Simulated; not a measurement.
A set of 12 reactions (ligand exchange), with CCSD(T)/CBS values in kJ/mol:

```csv
reaction,ΔE
`C[Se][SnH3]` + `NCF` → `FC[NH][SnH3]` + `C[SeH]`,83.7
`O[SiH](O)S[SiH](O)Cl` + `O[SiH](F)S` → `O[SiH](O)S[SiH](O)F` + `O[SiH](S)Cl`,-3.6
`BC([SiH3])BCl` + `S[SiH2]S` → `[SiH3]S[SiH2]S` + `BCBCl`,-35.0
`FCS[SiH2]Cl` + `NBO` → `NBO[SiH2]Cl` + `FCS`,-46.0
`OB(O)F` + `CC[TeH]` → `CC[Te]B(O)O` + H–F,93.9
`O[SiH2]O` + `CO[SiH2]S` → `CO[SiH2]S[SiH2]O` + H₂O,19.7
`[OH][Ge]([OH])([OH])[SiH3]` + `O[Si]S` → `[SiH3]O[Si]S` + `[OH][GeH]([OH])[OH]`,-84.2
`[CH3][GeH]([F])[NH]C(C)(C)C` + H₂Se → `[CH3][GeH]([F])[SeH]` + `CC(C)(C)N`,-37.7
`[F][In]([Cl])[Cl]` + `CC(C)(C)O` → `CC(C)(C)[O][In]([F])[Cl]` + HCl,71.5
`CC(O)[SiH3]` + `[OH][In]([Cl])[Cl]` → `[SiH3][O][In]([Cl])[Cl]` + `CCO`,-121.0
`[CH3][GaH][F]` + NH₃ → `[CH3][GaH][NH2]` + H–F,45.8
`[CH3][SnH]([AlH2])[SiH3]` + `O[SiH2][AlH2]` → `[AlH2][O][SiH2][AlH2]` + `[CH3][SnH2][SiH3]`,-114.9
```

Isolated molecules relaxed with PBE0-D4/def2-TZVP; ΔE leaves out vibrations. CBS: MP2 limit from def2 TZ/QZ plus the TZ coupled-cluster correction, frozen cores. This one scheme is used for every species. DFT in def2-TZVPP. B3LYP here is the variant with VWN-RPA as its local correlation; programs differ in this. Elements past krypton have def2 core potentials. For Ga, Ge, In, Se, Sn, Te outer-core shells are correlated without core-valence functions, which leaves a few kJ/mol of doubt a bond. Scalar relativity is left out up to krypton. One conformer a species, not always the lowest.

Task: Give the mean, mean absolute and largest difference (level minus CCSD(T)/CBS, kJ/mol) for: PBE-D4, PBE0-D4, B3LYP-D4, ωB97X-V, ωB97M-V, r2SCAN, PBE0, B3LYP, HF/def2-TZVPP, CCSD(T)/def2-TZVPP, HF/def2-QZVPP, MP2/def2-QZVPP, MP2/CBS(def2), CCSD/CBS(def2). (An estimate is asked.)

Result: The calculation gave: 
| level | mean | mean absolute | largest |
| --- | --- | --- | --- |
| PBE-D4 | 5.6 | 9.9 | 24.9 |
| PBE0-D4 | 4.8 | 7.8 | 14.3 |
| B3LYP-D4 | 2.1 | 4.8 | 13.3 |
| ωB97X-V | 2.6 | 5.0 | 14.1 |
| ωB97M-V | 2.8 | 4.8 | 12.1 |
| r2SCAN | 3.5 | 6.0 | 14.8 |
| PBE0 | 6.3 | 9.1 | 21.2 |
| B3LYP | 4.6 | 9.8 | 25.5 |
| HF/def2-TZVPP | 2.7 | 23.6 | 49.4 |
| CCSD(T)/def2-TZVPP | 0.3 | 3.6 | -7.9 |
| HF/def2-QZVPP | 2.1 | 24.5 | 49.8 |
| MP2/def2-QZVPP | -2.0 | 2.5 | -7.9 |
| MP2/CBS(def2) | -2.0 | 3.4 | -11.0 |
| CCSD/CBS(def2) | 0.6 | 3.3 | 7.4 |

The largest T1 diagnostic in the set is 0.015, for `O[Si]S` (customary mark 0.02).

CCSD(T)/CBS is a level of theory with its own doubt, and the functionals carry their triple-zeta basis error, so these figures describe this set and don't rank the functionals.

Wall times of runs on species here (2 to 22 atoms): PBE-D4/def2-TZVPP single point (47 runs), 0.2 to 14 s each on 2 to 6 threads, plus one NVIDIA H100 GPU for 6 of the runs; B97M-V/def2-TZVPP single point (39 runs), 0.45 to 15 s each on 2 to 6 threads, plus one NVIDIA H100 GPU for 3 of the runs; MP2/def2-QZVPP single point (38 runs), 4.5 to 50 s each on 2 to 6 threads, plus one NVIDIA H100 GPU for 7 of the runs; PBE0-D4/def2-TZVP vibrational analysis (35 runs), 0.8 s to 5.1 min each on 2 to 4 threads, plus one NVIDIA H100 GPU for one of the runs. They ran on various AMD EPYC, Arm Neoverse and Intel Xeon processors (where recorded). Some hosts and some GPUs were shared, so the times are rough. The program was a development build.
